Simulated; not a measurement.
All-electron atom: Sg XXII in [Xe] 4f14 5d10 5f(5/2: 6, 7/2: 0) 6s1 (not the ground configuration). Calculated with a radial shooting solver on a logarithmic mesh with Libxc functionals: Dirac Kohn-Sham, PBE, spin-unpolarised, spherical densities, finite nucleus; Fermi nuclear charge, rms radius 5.97 fm (estimated from 0.836 A^(1/3) + 0.57 fm). Some entries of the table are withheld. Estimate them.

orbital  occ.  eigenvalue (eV)  <r> (bohr)
1s1/2       2        -165605.1     0.01088
2s1/2       2        -33158.86     0.04470
2p1/2       2        -32228.17     0.03523
2p3/2       4        -24257.27     0.04757
3s1/2       2        -9095.443      0.1176
3p1/2       2        -8650.191      0.1092
3p3/2       4        -6746.849      0.1312
3d3/2       4              (1)      0.1122
3d5/2       6              (2)      0.1183
4s1/2       2        -2853.817      0.2525
4p1/2       2              (3)      0.2484
4p3/2       4              (4)      0.2891
4d3/2       4              (5)      0.2812
4d5/2       6              (6)      0.2924
4f5/2       6        -1246.669         (7)
4f7/2       8        -1220.457         (8)
5s1/2       2        -1039.876      0.5005
5p1/2       2        -947.1059      0.5101
5p3/2       4        -795.6031      0.5850
5d3/2       4        -657.2666      0.6158
5d5/2       6        -633.6418      0.6367
6s1/2       1        -491.9817      0.9277
5f5/2       6        -467.5367      0.7034
5f7/2       0        -462.0228      0.7133

Answer. 
(1) 3d3/2 eigenvalue (eV): -6049.068
(2) 3d5/2 eigenvalue (eV): -5702.089
(3) 4p1/2 eigenvalue (eV): -2640.857
(4) 4p3/2 eigenvalue (eV): -2108.841
(5) 4d3/2 eigenvalue (eV): -1775.498
(6) 4d5/2 eigenvalue (eV): -1684.586
(7) 4f5/2 <r> (bohr): 0.2723
(8) 4f7/2 <r> (bohr): 0.2776

Time and hardware: the run behind this took 0.37 s on one thread (processor not recorded).
